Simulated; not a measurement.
Ts, configuration [Rn] 5f14 6d10 7s2 7p5 (a chosen configuration; the ground configuration is not known).

Method: scalar-relativistic Kohn-Sham, PBEsol, spin-polarised, spherical densities, finite nucleus; open shells are filled with parallel spins first (spin-orbit coupling, left out, can overturn this in heavy ions); Fermi nuclear charge, rms radius 6.13 fm (estimated from 0.836 A^(1/3) + 0.57 fm); computed with a radial shooting solver on a logarithmic mesh with Libxc functionals.

Energy parts (hartree):
total: -52876.9722
kinetic: 73064.6903
electron-nucleus: -143674.7348
Hartree: 18465.0861
exchange-correlation: -732.0138

Orbitals (lengths in bohr, moments of r in powers of bohr; <r^-3> diverges for s and p1/2):
\begin{tabular}{lrrr}
orbital & occ. & eigenvalue (hartree) & <r^-3> \\ \hline
1s up & 1 & -7982.243 & - \\
1s down & 1 & -7982.243 & - \\
2s up & 1 & -1663.252 & - \\
2s down & 1 & -1663.251 & - \\
2p up & 3 & -1206.043 & 144400 \\
2p down & 3 & -1206.043 & 144400 \\
3s up & 1 & -451.0552 & - \\
3s down & 1 & -451.0550 & - \\
3p up & 3 & -329.8808 & 38780 \\
3p down & 3 & -329.8806 & 38780 \\
3d up & 5 & -263.1860 & 3163 \\
3d down & 5 & -263.1858 & 3163 \\
4s up & 1 & -132.1815 & - \\
4s down & 1 & -132.1812 & - \\
4p up & 3 & -93.06089 & 11480 \\
4p down & 3 & -93.06057 & 11480 \\
4d up & 5 & -67.75210 & 888.7 \\
4d down & 5 & -67.75177 & 888.7 \\
4f up & 7 & -45.15498 & 208.5 \\
4f down & 7 & -45.15467 & 208.5 \\
5s up & 1 & -36.19559 & - \\
5s down & 1 & -36.19501 & - \\
5p up & 3 & -23.00388 & 3403 \\
5p down & 3 & -23.00333 & 3403 \\
5d up & 5 & -13.61393 & 236.4 \\
5d down & 5 & -13.61326 & 236.5 \\
6s up & 1 & -7.57779 & - \\
6s down & 1 & -7.57634 & - \\
5f up & 7 & -5.14938 & 43.12 \\
5f down & 7 & -5.14849 & 43.12 \\
6p up & 3 & -3.79008 & 772.0 \\
6p down & 3 & -3.78873 & 772.1 \\
6d up & 5 & -1.14795 & 37.29 \\
6d down & 5 & -1.14374 & 37.47 \\
7s up & 1 & -0.91069 & - \\
7s down & 1 & -0.89771 & - \\
7p up & 3 & -0.23671 & 79.14 \\
7p down & 2 & -0.21721 & 79.03 \\
\end{tabular}

The highest occupied level is 7p down at -5.911 eV. The density falls to 0.001 e/bohr^3 at r = 4.84 bohr. Summed over all electrons, <r^2> = 97.19 bohr^2, which gives a Langevin (diamagnetic) susceptibility term of -77 x 10^-6 cm^3/mol. The electron density at the nucleus is 6.507e+07 e/bohr^3 (large components only).

Cost: the run behind this took 0.31 s on one thread (processor not recorded).
